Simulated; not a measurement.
Task: The table gives one normalised radial function P(r) = r R(r) of Pa in [Rn] 5f3 7s2 (r in bohr). All-electron calculation, non-relativistic Kohn-Sham, LDA (Slater exchange, Perdew-Wang correlation), spin-polarised, spherical densities, point nucleus; open shells are filled with parallel spins first (spin-orbit coupling, left out, can overturn this in heavy ions); relativity is left out, which matters for an element this heavy. Program: a radial shooting solver on a logarithmic mesh with Libxc functionals.

r           P
0.001729   0.0000
0.002817   0.0000
0.004588   0.0000
0.007475   0.0000
0.01218    0.0002
0.01984    0.0011
0.03257    0.0062
0.05307    0.0289
0.08645    0.1069
0.1408     0.2807
0.2294     0.4332
0.3737     0.1965
0.6088    -0.4666
0.9998    -0.8822
1.629     -0.6888
2.653     -0.3109
4.322     -0.0853
7.041     -0.0125
11.47     -0.0006

Which n and l does it have? It may be an empty orbital.

Result: n = 5, l = 3: the number of nodes gives n - l - 1 = 1, the rise at small r (about r^(l+1)) gives l, and the extent must fit the shell. The curve is that of 5f up; the table hardly tells the two spins apart. 5f up: eigenvalue -5.736 eV, 1 radial node at r = 0.440 bohr, <r> = 1.45 bohr, 90 % of the charge inside 2.35 bohr.

The run behind this took 0.35 s on one thread (processor not recorded).
